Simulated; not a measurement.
The nuclear charge of the actinium ion Ac+ is varied continuously with 88 electrons held in [Rn] 7s2. Method: Dirac Kohn-Sham, PBEsol, spin-unpolarised, spherical densities, finite nucleus; Fermi nuclear charge, rms radius 5.6697 fm; computed with a radial shooting solver on a logarithmic mesh with Libxc functionals. By the Hellmann-Feynman theorem dE/dZ = E(electron-nucleus)/Z, the electronic potential at the nucleus (averaged over a nucleus of fixed radius).

Z     E (hartree)  E(electron-nucleus)/Z (hartree)   HOMO  e(HOMO) (eV)  <r> HOMO (bohr)
88.6  -25471.4056                         -735.665  7s1/2        -6.723            4.185
88.8  -25618.8206                         -738.486  7s1/2        -7.983            4.048
89    -25766.8004                         -741.313  7s1/2        -9.298            3.927
89.2  -25915.3464                         -744.148  7s1/2       -10.665            3.816
89.4  -26064.4600                         -746.989  7s1/2       -12.082            3.716
89.6  -26214.1427                         -749.838  7s1/2       -13.546            3.623
89.8  -26364.3959                         -752.695  7s1/2       -15.057            3.538
90    -26515.2212                         -755.559  7s1/2       -16.614            3.458

The central difference of E at Z = 89 is -741.315 hartree, to compare with the third column; the second derivative is -14.2 hartree.

Run times: 8 timed runs behind this took 0.19 to 0.2 s of wall time each (median 0.19 s), on one thread (processor not recorded).
